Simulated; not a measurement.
All-electron atom: the arsenic ion As4+ in [Ar] 3d9 4s1 4f1 (not the ground configuration).

Method: Dirac Kohn-Sham, PBE, spin-unpolarised, spherical densities, finite nucleus; open shells are shared between the two j in proportion to 2j + 1; Fermi nuclear charge, rms radius 4.0968 fm; computed with a radial shooting solver on a logarithmic mesh with Libxc functionals.

Energy parts (eV):
total: -61334.987
kinetic: 62725.596
electron-nucleus: -146075.945
Hartree: 24231.926
exchange-correlation: -2216.564

Orbitals (lengths in bohr, moments of r in powers of bohr; <r^-3> diverges for s and p1/2):
orbital      occ.  eigenvalue (eV)      <r>   <r^-3>     <r^2>  small-component weight
1s1/2           2        -11789.37  0.04550        -  0.002786                1.43e-02
2s1/2           2        -1559.753   0.2025        -   0.04840                2.78e-03
2p1/2           2        -1401.416   0.1746        -   0.03744                2.77e-03
2p3/2           4        -1364.845   0.1783     1064   0.03891                2.72e-03
3s1/2           2        -260.1010   0.5923        -    0.4036                6.62e-04
3p1/2           2        -206.6830   0.6009        -    0.4230                6.14e-04
3p3/2           4        -201.5131   0.6109    151.8    0.4369                5.98e-04
3d3/2         3.6        -109.8684   0.6374    18.62    0.5018                4.86e-04
3d5/2         5.4        -109.0784   0.6411    18.08    0.5075                4.82e-04
4s1/2           1         -65.1876    1.591        -     2.854                1.32e-04
4p1/2           0         -52.1008    1.766        -     3.534                1.10e-04
4p3/2           0         -51.4307    1.787    19.84     3.618                1.08e-04
4d3/2           0         -32.6260    2.315    1.868     6.124                7.08e-05
4d5/2           0         -32.5472    2.321    1.827     6.158                7.06e-05
4f5/2    0.428571         -19.1615    3.325  0.07215     12.47                2.57e-05
4f7/2    0.571429         -19.1602    3.326  0.07209     12.47                2.57e-05
5s1/2           0         -28.4447    3.309        -     12.22                4.74e-05
5f5/2           0         -11.3441    6.029  0.03881     41.63                1.58e-05
5f7/2           0         -11.3433    6.030  0.03876     41.64                1.58e-05

The highest occupied level is 4f7/2 at -19.160 eV. The configuration is held as typed, so some empty levels lie below it. Summed over all electrons, <r^2> = 23.60 bohr^2, which gives a Langevin (diamagnetic) susceptibility term of -18.7 x 10^-6 cm^3/mol.

The run behind this took 0.16 s (wall time) on one thread (processor not recorded).
